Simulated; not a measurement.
Results of a calculation; reference values are marked as such.
All-electron atom: Cf+ in [Rn] 5f10 7s1. Code: a radial shooting solver on a logarithmic mesh with Libxc functionals. Model: scalar-relativistic Kohn-Sham, PBE, spin-unpolarised, spherical densities, point nucleus.

Unscreened Slater integrals over Kohn-Sham orbitals (hartree). Empty in this configuration: 6d.

integral      value
F0(7s,7s)   0.25189
F0(7s,5f)   0.31870
G3(7s,5f)  0.018815
F0(7s,6p)   0.30916
G1(7s,6p)  0.032395
F0(7s,6s)   0.31663
G0(7s,6s)  0.011734
F0(7s,6d)   0.26939
G2(7s,6d)   0.11486
F0(5f,5f)   0.77195
F2(5f,5f)   0.37577
F4(5f,5f)   0.24323
F6(5f,5f)   0.17788
F0(5f,6p)   0.61350
F2(5f,6p)   0.26797
G2(5f,6p)   0.17937
G4(5f,6p)   0.13078
F0(5f,6s)   0.71875
G3(5f,6s)   0.22481
F0(5f,6d)   0.38454
F2(5f,6d)   0.10861
F4(5f,6d)  0.054954
G1(5f,6d)  0.063287
G3(5f,6d)  0.045141
G5(5f,6d)  0.033339
F0(6p,6p)   0.54462
F2(6p,6p)   0.29641
F0(6p,6s)   0.60185
G1(6p,6s)   0.36485
F0(6p,6d)   0.36937
F2(6p,6d)   0.15599
G1(6p,6d)   0.15959
G3(6p,6d)  0.098524
F0(6s,6s)   0.69093
F0(6s,6d)   0.38317
G2(6s,6d)  0.068069
F0(6d,6d)   0.29913
F2(6d,6d)   0.15121
F4(6d,6d)  0.097841

Derived for the open shells (J is the average intra-shell exchange parameter used in DFT+U). 5f: F4/F2 = 0.647, F6/F2 = 0.473, J = (286 F2 + 195 F4 + 250 F6)/6435 = 0.03098 hartree.

Cost: the run behind this took 0.24 s of wall time on one thread (processor not recorded).
